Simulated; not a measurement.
All-electron atom: Fm3+ in [Rn] 5f11 (the NIST ground configuration).

Method: scalar-relativistic Kohn-Sham, PBEsol, spin-polarised, spherical densities, finite nucleus; open shells are filled with parallel spins first (spin-orbit coupling, left out, can overturn this in heavy ions); Fermi nuclear charge, rms radius 5.89 fm (estimated from 0.836 A^(1/3) + 0.57 fm); computed with a radial shooting solver on a logarithmic mesh with Libxc functionals.

Energy parts (hartree):
| part | energy |
|---|---|
| total | -34683.0619 |
| kinetic | 42369.9876 |
| electron-nucleus | -89164.8650 |
| Hartree | 12653.3581 |
| exchange-correlation | -541.5427 |

Orbitals (lengths in bohr, moments of r in powers of bohr; r(max) is where P^2 peaks):
orbital,occ.,eigenvalue (hartree),r(max)
1s up,1,-5238.456,0.006922
1s down,1,-5238.456,0.006922
2s up,1,-1013.206,0.04226
2s down,1,-1013.205,0.04226
2p up,3,-814.8789,0.03708
2p down,3,-814.8781,0.03708
3s up,1,-263.2814,0.1204
3s down,1,-263.2652,0.1204
3p up,3,-209.2581,0.1253
3p down,3,-209.2409,0.1253
3d up,5,-168.2270,0.1029
3d down,5,-168.2132,0.1029
4s up,1,-70.99506,0.2670
4s down,1,-70.98423,0.2670
4p up,3,-53.40621,0.2895
4p down,3,-53.39683,0.2895
4d up,5,-37.77932,0.2920
4d down,5,-37.76882,0.2920
4f up,7,-21.97335,0.2495
4f down,7,-21.95742,0.2496
5s up,1,-17.18029,0.5430
5s down,1,-17.13195,0.5427
5p up,3,-11.53444,0.6083
5p down,3,-11.47402,0.6078
5d up,5,-6.18136,0.6780
5d down,5,-6.11257,0.6773
5f up,7,-1.31224,0.8200
5f down,4,-1.24675,0.8197
6s up,1,-3.31034,1.134
6s down,1,-3.25243,1.136
6p up,3,-1.97222,1.374
6p down,3,-1.93168,1.380
6d up,0,-0.87165,1.917
6d down,0,-0.85372,1.939
7s up,0,-0.90018,2.665
7s down,0,-0.89005,2.686
7p up,0,-0.62644,3.415
7p down,0,-0.62003,3.443

The highest occupied level is 5f down at -33.926 eV. Summed over all electrons, <r^2> = 48.07 bohr^2, which gives a Langevin (diamagnetic) susceptibility term of -38.1 x 10^-6 cm^3/mol. The electron density at the nucleus is 1.366e+07 e/bohr^3 (large components only).

Timing: the calculation behind this took 0.38 s of wall time on one thread (processor not recorded).
